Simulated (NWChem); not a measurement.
|  | SMILES | formula | geometry optimised at |
|---|---|---|---|
| A | N#C[O] | CNO, doublet | PBE-D3(BJ)/def2-SVP, spin-unrestricted |
| B | [SiH3][SiH][SiH3] | Si3H7, doublet | PBE0/def2-SVP, spin-unrestricted |
| C | [C]1=CC=CCC1 | C6H7, doublet | PBE0/def2-SVP, spin-unrestricted |
| D | [NH]C=O | CH2NO, doublet | PBE-D3(BJ)/def2-SVP, spin-unrestricted |

Rank by solvation free energy in water, lowest first, as NWChem gives it at PBE0/def2-SVP with SMD on gas-phase geometries. Flexible species stand in one conformer each, which need not be the lowest.

D (-4.5 kcal/mol), C (-0.6 kcal/mol), A (1.7 kcal/mol), B (3.6 kcal/mol)
